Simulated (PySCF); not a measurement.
**Basis-set dependence of population analyses: `C=CC(=O)OCC`**

C5H8O2.
Z-matrix (Å and degrees, PBE0-D3(BJ)/def2-SVP geometry), rows numbered from 1:
```
C 
C   1  1.3339
C   2  1.4830  1  120.42
O   3  1.2057  2  125.46  1     0.16
O   3  1.3383  2  111.03  1  -179.74
C   5  1.4246  3  116.15  2   179.59
C   6  1.5064  5  108.15  3  -179.77
H   1  1.0924  2  121.77  3   179.93
H   1  1.0941  2  119.72  3    -0.04
H   2  1.0929  1  122.60  3  -179.93
H   6  1.1023  5  108.93  3   -57.65
H   6  1.1023  5  108.97  3    58.12
H   7  1.0997  6  110.18  5  -179.84
H   7  1.1000  6  110.93  5   -59.95
H   7  1.1000  6  110.94  5    60.26
```

PBE0 throughout (PySCF), one geometry, spherical d and f functions. Geometry: PBE0-D3(BJ)/def2-SVP, one conformer, isolated molecule. The first 7 of 12 kinds of atom are listed.

Mulliken charges (e):

| basis | functions | C1 | C2 | C3 | O4 | O5 | C6 | C7 |
| --- | --- | --- | --- | --- | --- | --- | --- | --- |
| STO-3G | 43 | -0.151 | -0.102 | +0.230 | -0.241 | -0.194 | -0.041 | -0.236 |
| pcSseg-0 | 79 | -0.362 | -0.280 | +0.660 | -0.514 | -0.650 | -0.165 | -0.663 |
| 6-31G | 79 | -0.330 | -0.121 | +0.494 | -0.436 | -0.524 | -0.082 | -0.504 |
| 6-31G* | 114 | -0.358 | -0.191 | +0.600 | -0.466 | -0.476 | -0.086 | -0.550 |
| cc-pVDZ | 138 | +0.038 | -0.140 | +0.265 | -0.265 | -0.281 | +0.056 | -0.090 |
| def2-SVP | 138 | -0.015 | -0.126 | +0.257 | -0.257 | -0.338 | +0.115 | -0.092 |
| pcSseg-1 | 159 | -0.095 | -0.275 | +0.521 | -0.417 | -0.475 | -0.005 | -0.281 |
| aug-cc-pVDZ | 233 | +0.369 | +1.380 | +0.305 | -0.572 | -0.515 | +0.949 | +0.314 |
| 6-311+G(2d,p) | 237 | -0.347 | +0.151 | +0.339 | -0.469 | -0.337 | +0.085 | -0.607 |
| def2-TZVP | 265 | -0.202 | -0.217 | +0.347 | -0.345 | -0.220 | -0.079 | -0.336 |
| cc-pVTZ | 322 | -0.217 | -0.158 | +0.301 | -0.320 | -0.211 | +0.004 | -0.287 |
| IGLO-III | 325 | -0.174 | -0.148 | +0.492 | -0.474 | -0.267 | -0.074 | -0.355 |

IAO charges (e):

```tsv
basis	functions	C1	C2	C3	O4	O5	C6	C7
STO-3G	43	-0.237	-0.186	+0.255	-0.253	-0.183	-0.126	-0.401
pcSseg-0	79	-0.244	-0.198	+0.453	-0.442	-0.319	-0.076	-0.430
6-31G	79	-0.257	-0.192	+0.454	-0.448	-0.321	-0.083	-0.434
6-31G*	114	-0.244	-0.199	+0.509	-0.470	-0.341	-0.051	-0.419
cc-pVDZ	138	-0.249	-0.200	+0.505	-0.463	-0.338	-0.048	-0.417
def2-SVP	138	-0.240	-0.197	+0.501	-0.464	-0.337	-0.044	-0.407
pcSseg-1	159	-0.247	-0.200	+0.509	-0.475	-0.343	-0.050	-0.416
aug-cc-pVDZ	233	-0.256	-0.203	+0.517	-0.482	-0.345	-0.053	-0.427
6-311+G(2d,p)	237	-0.255	-0.203	+0.518	-0.483	-0.347	-0.055	-0.429
def2-TZVP	265	-0.255	-0.204	+0.522	-0.482	-0.348	-0.053	-0.430
cc-pVTZ	322	-0.256	-0.204	+0.520	-0.480	-0.346	-0.053	-0.431
IGLO-III	325	-0.256	-0.204	+0.519	-0.483	-0.347	-0.055	-0.431
```

Question: Which scheme is steadiest as the basis changes?

Answer: Largest range over the bases for any column: IAO 0.27 e, Mulliken 1.66 e. IAO charges move least and Mulliken charges most, counted in e. Without the minimal STO-3G basis the ranges are IAO 0.07, Mulliken 1.66 e.

Question: How much do the charges still move between the two largest bases, cc-pVTZ and IGLO-III?

Answer: At most, over all atoms: Mulliken 0.191 e, IAO 0.004 e.

Question: What do the same runs give for the total energy, the frontier levels and the dipole moment?

Answer: 
```json
{"basis": "STO-3G", "energy (Eh)": "-340.9601", "HOMO (eV)": "-4.29", "LUMO (eV)": "2.02", "μ (D)": "1.20"}
{"basis": "pcSseg-0", "energy (Eh)": "-344.5833", "HOMO (eV)": "-8.08", "LUMO (eV)": "-1.26", "μ (D)": "1.54"}
{"basis": "6-31G", "energy (Eh)": "-345.2762", "HOMO (eV)": "-7.87", "LUMO (eV)": "-1.07", "μ (D)": "1.60"}
{"basis": "6-31G*", "energy (Eh)": "-345.3822", "HOMO (eV)": "-7.69", "LUMO (eV)": "-0.94", "μ (D)": "1.66"}
{"basis": "cc-pVDZ", "energy (Eh)": "-345.4107", "HOMO (eV)": "-7.75", "LUMO (eV)": "-1.08", "μ (D)": "1.62"}
{"basis": "def2-SVP", "energy (Eh)": "-345.1365", "HOMO (eV)": "-7.89", "LUMO (eV)": "-1.18", "μ (D)": "1.62"}
{"basis": "pcSseg-1", "energy (Eh)": "-345.3536", "HOMO (eV)": "-8.04", "LUMO (eV)": "-1.31", "μ (D)": "1.68"}
{"basis": "aug-cc-pVDZ", "energy (Eh)": "-345.4333", "HOMO (eV)": "-8.02", "LUMO (eV)": "-1.39", "μ (D)": "1.77"}
{"basis": "6-311+G(2d,p)", "energy (Eh)": "-345.4922", "HOMO (eV)": "-8.05", "LUMO (eV)": "-1.39", "μ (D)": "1.77"}
{"basis": "def2-TZVP", "energy (Eh)": "-345.5217", "HOMO (eV)": "-8.00", "LUMO (eV)": "-1.34", "μ (D)": "1.76"}
{"basis": "cc-pVTZ", "energy (Eh)": "-345.5111", "HOMO (eV)": "-7.96", "LUMO (eV)": "-1.28", "μ (D)": "1.72"}
{"basis": "IGLO-III", "energy (Eh)": "-345.5285", "HOMO (eV)": "-8.04", "LUMO (eV)": "-1.39", "μ (D)": "1.76"}
```

The dipole is fixed by the density alone, so its range of 0.57 D shows that the density itself changes with the basis, not only its division among atoms.

Cost: 12 timed runs behind this (inputs of 15 atoms) needed 5.4 to 51 s of wall time each (median 14 s), on one thread (processor not recorded). For example: PBE0/STO-3G NMR shielding, 5.4 s; PBE0/6-31G NMR shielding, 11 s; PBE0/def2-SVP NMR shielding, 13 s; PBE0/aug-cc-pVDZ NMR shielding, 32 s; PBE0/6-311+G(2d,p) NMR shielding, 44 s; PBE0/IGLO-III NMR shielding, 51 s. Each time covers all that its run computed.
